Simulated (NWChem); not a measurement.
```json
[
 {"": "A", "SMILES": "FC(F)(F)[SiH3]", "formula": "CH3F3Si", "geometry optimised at": "PBE0/def2-SVP"},
 {"": "B", "SMILES": "NC[SiH2]O", "formula": "CH7NOSi", "geometry optimised at": "B3LYP/6-31G* (spherical d)"},
 {"": "C", "SMILES": "[I][Ta]([I])([I])([I])[I]", "formula": "TaI5", "geometry optimised at": "PBE0/def2-SVP"},
 {"": "D", "SMILES": "C([SiH2]F)(F)F", "formula": "CH3F3Si", "geometry optimised at": "PBE0/def2-SVP"}
]
```

Rank by dipole moment, lowest first, as NWChem gives it at BLYP/def2-SVP; def2 core potentials past Kr. Flexible species stand in one conformer each, which need not be the lowest.

C (0.00 D), B (1.20 D), A (1.63 D), D (2.30 D)
